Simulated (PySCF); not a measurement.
# Heteronuclear NMR

Atoms are numbered as in `[CH2:1]=[CH:2][O:3][SiH2:4][CH:5]1[CH2:6][CH2:7][CH2:8]1`. Each H is labelled by its parent atom. Ha(C1) is cis to O3; Ha(C6), Ha(C7), Ha(C8) are cis to Si4 on the ring; Hb(C1) is trans to O3; Hb(C6), Hb(C7), Hb(C8) are trans to Si4 on the ring.

- shielding tensors at PBE0/pcSseg-1 (GIAO)
- geometry: PBE0-D3(BJ)/def2-SVP
- code: PySCF
- one computed conformer, relativity neglected, no solvent, one averaged value for each set of equivalent atoms

Task: Where does $^{29}$Si resonate?

Result: 
```json
{"atoms": "Si4", "environment": "silicon bonded to C, O, 2 H", "σ (ppm)": "369.4", "δ (ppm)": "-28.1"}
```

Shieldings were converted by a linear fit to measured shifts: $^{29}$Si: δ = 279.39 − 0.832σ (rms 9.7 ppm, 87 shifts, 23.4 ppm with the 5 outliers that the fit left out vs TMS, solution or neat liquid). A few per cent of atoms miss by over 2 rms, more outside the fitted compound classes.

On a 500 MHz spectrometer $^{29}$Si resonates near 99.3 MHz, so 1 ppm is 99.3 Hz.

Task: What are the $^{17}$O shifts?

Result: 
```json
{"atoms": "O3", "environment": "oxygen bonded to C, Si", "σ (ppm)": "215.1", "δ (ppm)": "72.2"}
```

Shieldings were converted by a linear fit to measured shifts: $^{17}$O: δ = 264.06 − 0.892σ (rms 13.4 ppm, 147 shifts, 14.2 ppm with the 1 outlier that the fit left out vs liquid water, solution or neat liquid). Occasional misses reach two or three times the rms, and more in compound classes unlike the fitted ones.

On a 600 MHz spectrometer $^{17}$O resonates near 81.3 MHz, so 1 ppm is 81.3 Hz.

The PBE0/pcSseg-1 NMR shielding run behind this (20 atoms in its input) took 56 s on one thread of Arm Neoverse N1, with a peak memory of 0.95 GiB. The host was shared, so the time is rough.
